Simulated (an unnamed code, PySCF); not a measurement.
C4H14N2Si (SMILES CC[Si](N)(N)CC), singlet, at a GFN2-xTB geometry. Base run: CASSCF(6,4)/STO-3G in PySCF.

Input for PySCF:
```python
from pyscf import gto, scf, mcscf
import numpy

mol = gto.Mole()
mol.atom = '''
    C     2.33938519    0.52704364   -1.31912279
    C     1.56556296   -0.69611859   -0.84007503
    Si    0.02750705   -0.29661288    0.22263275
    N     0.61371329    0.46969505    1.66045763
    N    -0.83461249   -1.66194153    0.85191021
    C    -1.24834559    0.68010613   -0.81629490
    C    -2.45290900    1.12688592    0.00447423
    H     3.19341932    0.23374536   -1.92851076
    H     2.71010130    1.09995453   -0.47251105
    H     1.70341156    1.17502825   -1.91787985
    H     2.23812854   -1.33083827   -0.26220398
    H     1.26497260   -1.28076666   -1.71115905
    H    -0.05457227    0.64076596    2.39449573
    H     1.22227406    1.26551021    1.56313987
    H    -1.34880865   -2.23686174    0.20521027
    H    -0.35232080   -2.24632386    1.51526120
    H    -0.77756826    1.56117025   -1.25536840
    H    -1.59895563    0.07438317   -1.65288883
    H    -3.17996536    1.64988042   -0.61569549
    H    -2.14201951    1.79749431    0.80236927
    H    -2.93906236    0.26766112    0.45841858
'''
mol.basis = 'sto-3g'
mol.verbose = 3
mol.build()

mf = scf.RHF(mol)
mf.kernel()
mc = mcscf.CASSCF(mf, 4, 6)
mc.fix_spin_(ss=0.0)
mc.kernel()
occ = numpy.linalg.eigvalsh(mc.fcisolver.make_rdm1(mc.ci, mc.ncas, mc.nelecas))[::-1]
ss = mc.fcisolver.spin_square(mc.ci, mc.ncas, mc.nelecas)[0]
print('natural occupations', occ.round(4), ' <S^2>', round(ss, 4))
```

Programs used: unnamed code, PySCF; a row that names a program was run with it.

Variants of this job, named by their change:

```
change                                                ΔE vs base (kcal/mol)                           natural occupations  <S^2> of the state
----------------------------------------------------  ---------------------  --------------------------------------------  ------------------
base                                                                  0.000                           2.00 2.00 1.98 0.02                0.00
active space = 4 electrons, 6 orbitals                                    …                                             …                0.00
active space = 6 electrons, 6 orbitals                               -14.12                 1.99 1.98 1.98 0.02 0.01 0.01                0.00
active space = 8 electrons, 9 orbitals                                    …                                             …                0.00
orbitals = fixed (CASCI); correction = SC-NEVPT2                     -202.1                           2.00 2.00 2.00 0.00                0.00
start = MP2 natural orbitals                                         -0.030                           2.00 2.00 1.98 0.02                0.00
code = unnamed; correction = SC-NEVPT2, all electrons                 -202.1                                             -                   -
active space = 10 electrons, 9 orbitals                              -26.69  2.00 1.99 1.98 1.98 1.98 0.03 0.02 0.02 0.01                0.00
orbitals = fixed (CASCI)                                                  …                           2.00 2.00 2.00 0.00                0.00
code = unnamed                                                         0.023                                             -                   -
conv_tol = 1e-5                                                       0.028                           2.00 2.00 1.98 0.02                0.00
```

### Question
What belongs in the gaps?

### Answer

- active space = 4 electrons, 6 orbitals, ΔE vs base (kcal/mol): -8.89
- active space = 4 electrons, 6 orbitals, natural occupations: 1.98 1.98 0.02 0.02 0.00 0.00
- active space = 8 electrons, 9 orbitals, ΔE vs base (kcal/mol): -24.43
- active space = 8 electrons, 9 orbitals, natural occupations: 1.99 1.98 1.98 1.98 0.03 0.02 0.01 0.01 0.00
- orbitals = fixed (CASCI), ΔE vs base (kcal/mol): 6.85

Active orbitals are taken around the Fermi level unless the row says otherwise; CASSCF can end in different local minima, and two programs can end on different orbitals. State-averaged rows give the lowest state.
